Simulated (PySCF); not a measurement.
Isomers of C7H10O2, from PBE0-D3(BJ)/def2-SVP geometry optimisation, gas phase (PySCF). One conformer each, no zero-point energy, no frequencies.

**Question.** Which isomer lies lower at this level?
A. `[CH3:1][CH2:2][CH2:3][C:4]#[C:5][C:6](=[O:7])[O:8][CH3:9]` with C1–C2–C3–C4 62°, C5–C6–O8–C9 179° (methyl 2-hexynoate): A = 4622, B = 604.7, C = 549.9 MHz, dipole 2.03 D
B. `[CH2:1]=[C:2]1[CH2:3][CH2:4][C@@H:5]([O:6][CH:7]=[O:8])[CH2:9]1` with C4–C5–O6–C7 -130°, C5–O6–C7–O8 0°, C1–C2–C3–C4 166°, C2–C3–C4–C5 33°, C3–C4–C5–O6 -160°, C4–C5–C9–C2 31°: A = 3977, B = 907.8, C = 825.6 MHz, dipole 1.86 D

**Answer.** B. That is `C=C1CC[C@@H](OC=O)C1`, 32.3 kcal/mol below the other.

```tsv
SMILES	mapped SMILES	E (Eh)	relative (kcal/mol)	relative (kJ/mol)	dipole (D)
C=C1CC[C@@H](OC=O)C1	[CH2:1]=[C:2]1[CH2:3][CH2:4][C@@H:5]([O:6][CH:7]=[O:8])[CH2:9]1	-422.42208	0.0	0.0	1.86
CCCC#CC(=O)OC	[CH3:1][CH2:2][CH2:3][C:4]#[C:5][C:6](=[O:7])[O:8][CH3:9]	-422.37058	32.3	135.2	2.03
```

As drawn, the lower has a C=C bond outside aromatic rings, which the higher lacks; the higher has a C≡C bond, which the lower lacks.

Of two timed runs behind this (PBE0-D3(BJ)/def2-SVP geometry optimisation; inputs of 19 atoms), the shorter needed 2.4 min of wall time and the longer 4.2 min, on one thread (processor not recorded).
